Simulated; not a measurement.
Values are calculated unless marked as measured or tabulated.
Neutral strontium, 38 electrons, occupied as [Kr] 5s2 (the NIST ground configuration).

Level of theory: non-relativistic Kohn-Sham, Wu-Cohen GGA, spin-unpolarised, spherical densities, point nucleus; relativity is left out, which matters for an element this heavy (a radial shooting solver on a logarithmic mesh with Libxc functionals).

Energy parts (hartree):
total: -3132.40281
kinetic: 3130.74854
electron-nucleus: -7469.62230
Hartree: 1309.22324
exchange-correlation: -102.75228

Orbitals (lengths in bohr, moments of r in powers of bohr; r(90%) holds 90 % of the orbital's charge):
| orbital | occ. | eigenvalue (hartree) | <r> | r(90%) |
|---|---|---|---|---|
| 1s | 2 | -573.6251 | 0.04019 | 0.0715 |
| 2s | 2 | -76.57198 | 0.1771 | 0.273 |
| 2p | 6 | -69.78307 | 0.1523 | 0.248 |
| 3s | 2 | -11.79781 | 0.5037 | 0.746 |
| 3p | 6 | -9.31226 | 0.5035 | 0.764 |
| 3d | 10 | -4.80671 | 0.4970 | 0.805 |
| 4s | 2 | -1.45485 | 1.383 | 2.03 |
| 4p | 6 | -0.84266 | 1.573 | 2.36 |
| 5s | 2 | -0.12821 | 4.373 | 6.45 |
| 4d | 0 | -0.05689 | 3.319 | 5.70 |
| 5p | 0 | -0.04843 | 5.820 | 8.80 |

The highest occupied level is 5s at -3.489 eV. The density falls to 0.001 e/bohr^3 at r = 5.31 bohr. Virial ratio -V/T = 2.00053. For comparison, the ionisation energy in NIST's Atomic Spectra Database is 5.695 eV (measured). In exact Kohn-Sham theory the highest level is minus the ionisation energy, but local and semilocal functionals leave it too shallow, through self-interaction and a potential that decays too fast; potentials with the right tail come closer.

The calculation behind this took 0.1 s of wall time on one thread (processor not recorded).
